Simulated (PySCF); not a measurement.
The aim was a calculation of F₂O, singlet, at a GFN2-xTB geometry with PySCF with MP2/6-31G.

Input for PySCF:
```python
from pyscf import gto, scf, mp

mol = gto.Mole()
mol.atom = '''
F 
O  1 1.366064
F  2 105.959424 1 1.366064
'''
mol.basis = '6-31g'
mol.charge = 0
mol.spin = 0
mol.verbose = 4
mol.build()

mf = scf.RHF(mol)
mf.kernel()

pt = mp.MP2(mf)
pt.kernel()
print('E(MP2) = %.10f' % pt.e_tot)
```

It wrote (shortened):

```
cycle= 37 E= -272.531959049416  delta_E= 0.0543  |g|= 1.06  |ddm|= 0.104
  HOMO = -0.229871196957108  LUMO = -0.228431905288783  gap/eV = 0.03917
cycle= 38 E= -272.457883629379  delta_E= 0.0741  |g|= 1.42  |ddm|=  2.1
  HOMO = -0.325185006901229  LUMO = -0.239092172027996  gap/eV = 2.34271
cycle= 39 E= -272.528444317546  delta_E= -0.0706  |g|= 1.28  |ddm|= 2.19
  HOMO = -0.310573791856022  LUMO = -0.262738425827661  gap/eV = 1.30167
cycle= 40 E= -272.528729237971  delta_E= -0.000285  |g|= 1.28  |ddm|= 0.0555
  HOMO = -0.397754807090652  LUMO = -0.322235592068463  gap/eV = 2.05498
cycle= 41 E= -272.637811468499  delta_E= -0.109  |g|= 1.01  |ddm|= 0.189
  HOMO = -0.345366297504938  LUMO = -0.315940983087467  gap/eV = 0.80070
cycle= 42 E= -272.568989936984  delta_E= 0.0688  |g|= 0.944  |ddm|= 2.06
  HOMO = -0.346523033934201  LUMO = -0.276890533402729  gap/eV = 1.89480
cycle= 43 E= -272.702409922083  delta_E= -0.133  |g|= 0.827  |ddm|= 2.05
  HOMO = -0.376278066636859  LUMO = -0.272111065922171  gap/eV = 2.83453
cycle= 44 E= -272.672077082168  delta_E= 0.0303  |g|= 0.911  |ddm|= 0.162
  HOMO = -0.391961564047814  LUMO = -0.218132436146439  gap/eV = 4.73013
cycle= 45 E= -272.458530097506  delta_E= 0.214  |g|= 1.23  |ddm|= 2.08
  HOMO = -0.380151679984612  LUMO = -0.305342272546425  gap/eV = 2.03567
cycle= 46 E= -272.548219645014  delta_E= -0.0897  |g|= 0.998  |ddm|= 0.221
  HOMO = -0.444553796716782  LUMO = -0.247686682759086  gap/eV = 5.35703
cycle= 47 E= -272.595727375079  delta_E= -0.0475  |g|= 1.14  |ddm|= 2.06
  HOMO = -0.425252954756679  LUMO = -0.265806576889  gap/eV = 4.33876
cycle= 48 E= -272.623137119662  delta_E= -0.0274  |g|= 1.07  |ddm|= 0.0517
  HOMO = -0.432249114806639  LUMO = -0.23425802156441  gap/eV = 5.38761
cycle= 49 E= -272.587294743722  delta_E= 0.0358  |g|= 1.16  |ddm|= 0.151
  HOMO = -0.388528204427066  LUMO = -0.208819058770373  gap/eV = 4.89013
cycle= 50 E= -272.554229485235  delta_E= 0.0331  |g|= 1.24  |ddm|= 0.0964
SCF not converged.
SCF energy = -272.554229485235

******** <class 'pyscf.mp.mp2.RMP2'> ********
nocc = 13, nmo = 27
Init E(MP2) = -0.397821664230656
cycle = 1  E_corr(MP2) = -0.405171083403682  dE = -0.00734941917  norm(t2) = 0.0279138
cycle = 2  E_corr(MP2) = -0.407600647379164  dE = -0.00242956398  norm(t2) = 0.00565407
cycle = 3  E_corr(MP2) = -0.407781196407002  dE = -0.000180549028  norm(t2) = 0.00107017
cycle = 4  E_corr(MP2) = -0.407858014149648  dE = -7.68177426e-05  norm(t2) = 0.000265906
cycle = 5  E_corr(MP2) = -0.407860825018293  dE = -2.81086865e-06  norm(t2) = 2.69202e-05
cycle = 6  E_corr(MP2) = -0.407859989730095  dE = 8.35288197e-07  norm(t2) = 5.25727e-06
cycle = 7  E_corr(MP2) = -0.407859981167543  dE = 8.56255244e-09  norm(t2) = 5.72741e-07
E(RMP2) = -272.962089466403  E_corr = -0.407859981167543
E(SCS-RMP2) = -272.949558251468  E_corr = -0.395328766232565
E_corr(same-spin) = -0.10858062827133
E_corr(oppo-spin) = -0.299279352896213
E(MP2) = -272.9620894664
```

**Question.** Diagnose this run.

**Answer.** Distance and angle are swapped in row 3. The run doesn't converge: `SCF not converged.`. Mend: distance first, then angle.
```diff
 O  1 1.366064
-F  2 105.959424 1 1.366064
+F  2 1.366064 1 105.959424
 '''
```
The mended run converges to -273.76608 Eh.
